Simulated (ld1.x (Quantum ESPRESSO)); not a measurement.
# LDA (PZ) ultrasoft dataset for boron, scalar-relativistic all-electron reference.

B, ultrasoft, made with ld1.x (Quantum ESPRESSO) 7.5 (LDA (PZ), scalar-relativistic). Core [He], reference 2s2 2p1. Waves: 2s (bound): rcut 0.75, rcutus 1.00 bohr; 2s channel at 3.05 Ry: rcut 0.75, rcutus 1.00 bohr; 2p (bound): rcut 2.80, rcutus 3.25 bohr; 2p channel at 0.2 Ry: rcut 2.80, rcutus 3.25 bohr. Local part: all-electron potential smoothed inside 2.95 bohr (lloc = -1). Core correction: none. Augmentation charge: PSQ, inside the norm-conserving radii.

All-electron outer shells of the reference configuration (LDA (PZ), scalar-relativistic, ld1.x):

```csv
shell,level (eV),outermost node (bohr),outermost maximum (bohr)
1s,-178.66,–,0.21
2s,-9.39,0.46,1.52
2p,-3.72,–,1.55
```

Problem. Does this generation succeed?

Solution. No. ld1.x (Quantum ESPRESSO) 7.5 stopped with "run_pseudo: Errors in PS-KS equation": the pseudo-atom solver did not find the valence states with the expected number of nodes, which is the usual sign of a ghost state. Before that it printed "Warning: n=1, l=0 expected 0 nodes, found 1".

Time and hardware: the run behind this lasted 0.45 s of wall time on one thread (processor not recorded).
